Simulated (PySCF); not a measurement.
ClMoO$_{2}$ (SMILES [O]=[Mo+](=[O])[Cl]), charge +1, singlet, geometry from GFN2-xTB (such geometries of metal compounds can be far from the true shape) (the multiplicity is a formal guess) (core potentials on Mo).

Input for PySCF:
```python
from pyscf import gto, scf, dft, solvent

mol = gto.Mole()
mol.atom = '''
    Mo    0.262305    0.036498    0.343491
    O     1.484543   -0.715824   -0.454835
    O    -0.645594   -1.026936    1.204889
    Cl   -1.042847    0.729951   -1.201592
'''
mol.basis = 'def2-svp'
mol.ecp = {'Mo': 'def2-svp'}
mol.charge = 1
mol.spin = 0
mol.verbose = 4
mol.build()

mf = dft.RKS(mol)
mf.xc = 'pbe'
mf = mf.PCM()
mf.with_solvent.method = 'IEF-PCM'
mf.with_solvent.eps = 1.8819
mf.with_solvent.vdw_scale = 1.4
mf.kernel()
mf.analyze()
```

### Question
What does this run give for the number of basis functions, HOMO-LUMO gap, total energy, nuclear repulsion energy?

### Answer

The number of basis functions comes out as 77, the HOMO-LUMO gap is 2.67 eV and the total energy is -678.1089 Eh. The nuclear repulsion energy comes out as 191.4235 Eh.

### Question
Roughly what does it cost on one core?

### Answer
about 21 core-seconds (a rough figure).
